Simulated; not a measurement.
Reactions of `[F][Ga]([F])[Br]`.

Calculated with an electronic-structure code (gas phase, PBE0-D4/def2-TZVP geometries, no zero-point term in ΔE). CCSD(T)/CBS is the MP2 limit (def2-TZVPP, def2-QZVPP) plus CCSD(T) − MP2 in def2-TZVPP, frozen cores. This one scheme is used for every species, atoms too. No spin–orbit coupling; open shells (•) take unrestricted orbitals. Spin–orbit coupling would lower the free atoms: a little for F. Elements past krypton have def2 core potentials. Bonds to Br, Ga, I are less sure, by a few kJ/mol each and by 10 to 20 or more in all where they break to atoms, as the def2 sets lack core-valence functions. Scalar relativity is left out up to krypton. One conformer a species, not always the lowest.

```csv
reaction,CCSD(T)/def2-SVP (kcal/mol),CCSD/CBS(def2) (kcal/mol),CCSD(T)/CBS(def2) (kcal/mol)
`[F][Ga]([F])[Br]` + `N#CB(Cl)Cl` → `[F][Ga]([Cl])[Br]` + `N#CB(F)Cl`,-21.0,-22.4,-21.6
`[F][Ga]([F])[Br]` + H₂ → `[F][GaH][Br]` + H–F,14.5,9.3,9.9
`[F][Ga]([F])[Br]` → F• + `[F][Ga][Br]`•,119.7,124.7,127.0
`[F][Ga]([F])[Br]` + HI → `[F][Ga]([F])[I]` + HBr,-1.4,-1.7,-1.9
`[F][Ga]([F])[Br]` + CH₃NH₂ → `C[NH][Ga]([F])[F]` + HBr,15.6,16.9,16.6
```

Largest T1 diagnostic: 0.014, for `[F][Ga][Br]`•.

Wall times of runs on species here (2 to 9 atoms): PBE0-D4/def2-TZVPP single point (13 runs), 0.05 to 6.5 s each; PBE0-D4/def2-TZVP vibrational analysis (13 runs), 0.15 s to 2.1 min each. They ran on 2 to 4 threads of various AMD EPYC and Arm Neoverse processors (where recorded). Some hosts were shared with other jobs. The program was a development build.
